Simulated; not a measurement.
Geometry (Å), basis cc-pVTZ:
```xyz
5

Si    -0.11769    -0.23258    -0.42093
Cl     2.20991     0.08070     0.41487
Cl    -2.14588     0.04290     0.01046
H      0.45605     0.93973     0.48027
H      0.10311     0.21537    -1.81775
```

Output of a run of the program:

```
WARN dft: RAYON_NUM_THREADS=1 ignored (pool sized by the plan → 1); use --threads N
Functional definition: HF
integrals: 0.38 GiB planned
762 factors; integrals over basis functions are off by at most 8.8e-4 eV
mean field: 0.46 GiB planned
mean field evaluation 1: about -32899.4067 eV, gradient 1.2e1 eV
mean field evaluation 2: about -32899.4182 eV, gradient 1.2e1 eV
mean field evaluation 4: about -32901.0144 eV, gradient 2.6e0 eV
mean field evaluation 8: about -32901.1927 eV, gradient 1.4e-1 eV
mean field evaluation 16: about -32899.4084 eV, gradient 1.2e1 eV
mean field evaluation 32: about -32898.8581 eV, gradient 5.9e0 eV
mean field evaluation 64: about -32899.1948 eV, gradient 2.6e-1 eV
mean field -32901.19335232 eV, -1209.0965544678 hartree, gradient 2.0e-6 eV, S^2 2.023170; 1 other end points of the search recorded, 0 dependent functions left out
determinant -32901.19335232 eV, -1209.0965544678 hartree, with singles and doubles -32915.72929124 eV, -1209.6307403705 hartree
determinant -32899.44622396 eV, -1209.0323486851 hartree, with singles and doubles -32913.77739102 eV, -1209.5590093602 hartree
15 core orbitals not correlated
reference -32901.19335232 eV, -1209.0965544678 hartree; 11, 9 occupied and 104, 106 virtual orbitals, 762 factors
second order -13.07107064 eV of doubles, -0.00000000 eV of singles
coupled cluster: 1.23 GiB planned
cycle   1  -14.43590771 eV  change   -5.4e-1 eV  update   2.0e-2
cycle   2  -14.45448069 eV  change   -1.9e-2 eV  update   5.5e-3
cycle   3  -14.45715457 eV  change   -2.7e-3 eV  update   2.7e-3
cycle   4  -14.45909132 eV  change   -1.9e-3 eV  update   1.3e-3
cycle   5  -14.46000354 eV  change   -9.1e-4 eV  update   6.6e-4
cycle   6  -14.46022647 eV  change   -2.2e-4 eV  update   2.6e-4
cycle   7  -14.46026744 eV  change   -4.1e-5 eV  update   1.2e-4
cycle   8  -14.46028026 eV  change   -1.3e-5 eV  update   6.1e-5
cycle   9  -14.46027463 eV  change    5.6e-6 eV  update   3.4e-5
cycle  10  -14.46027301 eV  change    1.6e-6 eV  update   2.1e-5
perturbative correction -0.61366570 eV, -0.0225517985 hartree
Total energy: -32916.26729103 eV, -1209.6505114980 hartree
```

### Question
Write an input that produces this run.

### Answer
Several could match; the one computed here: 
Input:
```yaml
crystal:
  periodic: [false, false, false]
  atoms:
    - {symbol: Si, position_ang: [-0.11768637, -0.23258415, -0.42092870]}
    - {symbol: Cl, position_ang: [2.20991103, 0.08069754, 0.41486555]}
    - {symbol: Cl, position_ang: [-2.14588497, 0.04289548, 0.01045670]}
    - {symbol: H, position_ang: [0.45605235, 0.93973109, 0.48026969]}
    - {symbol: H, position_ang: [0.10311367, 0.21536551, -1.81774620]}
basis:
  gaussian:
    orbitals: cc-pVTZ
magnetization: {spin_polarized: true, initial_magnetization: 2}
correlation: {method: ccsd_t, electrons: outside_noble_gas}
```
